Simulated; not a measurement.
Cartesian coordinates in Å:
```
C -0.7305 -0.0545 1.1631
N 0.3105 0.1933 0.1946
C 0.2221 -0.1664 -1.0905
O 1.2743 0.1376 -1.8583
Se -1.1953 -1.0094 -1.8056
H -0.9298 -1.1245 1.2458
H -0.4010 0.3351 2.1264
H -1.6582 0.4368 0.8635
H 1.1383 0.6667 0.5200
H 1.9696 0.5854 -1.3590
```

Charge 0, multiplicity 1.

Task: List the r2SCAN/def2-TZVPP orbital energies in eV. (Estimate.)

Result: the program gave: Occupied: -12332.60, -1573.26, -1410.52, -1410.47, -1410.43, -517.54, -387.10, -276.90, -274.35, -209.39, -152.90, -152.71, -152.57, -53.26, -53.20, -53.10, -52.95, -52.94, -29.30, -25.41, -19.46, -18.42, -15.69, -15.33, -13.18, -12.15, -10.71, -10.65, -10.41, -9.09, -7.64, -5.42, -4.86. Lowest empty: -1.16, -0.31, 1.19, 1.66, 1.80, 2.59, 3.35, 3.77.
